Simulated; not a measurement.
Be I, 4 electrons, occupied as 1s1 2s2 2p1 (not the ground configuration). Calculated with a radial shooting solver on a logarithmic mesh with Libxc functionals: Dirac Kohn-Sham, XLYP, spin-unpolarised, spherical densities, point nucleus; open shells are shared between the two j in proportion to 2j + 1.

X-ray form factor f0, the Fourier transform of the density (f0(0) = 4):

| sin(theta)/lambda (1/angstrom) | f0 (electrons) |
|---|---|
| 0.05 | 3.696 |
| 0.1 | 2.984 |
| 0.15 | 2.223 |
| 0.2 | 1.624 |
| 0.25 | 1.226 |
| 0.3 | 0.988 |
| 0.4 | 0.776 |
| 0.5 | 0.694 |
| 0.6 | 0.633 |
| 0.8 | 0.500 |
| 1 | 0.372 |
| 1.25 | 0.248 |
| 1.5 | 0.165 |
| 2 | 0.077 |

Cost: the calculation behind this took 0.09 s of wall time on one thread of Arm Neoverse N1. The host was shared, so the time is rough.
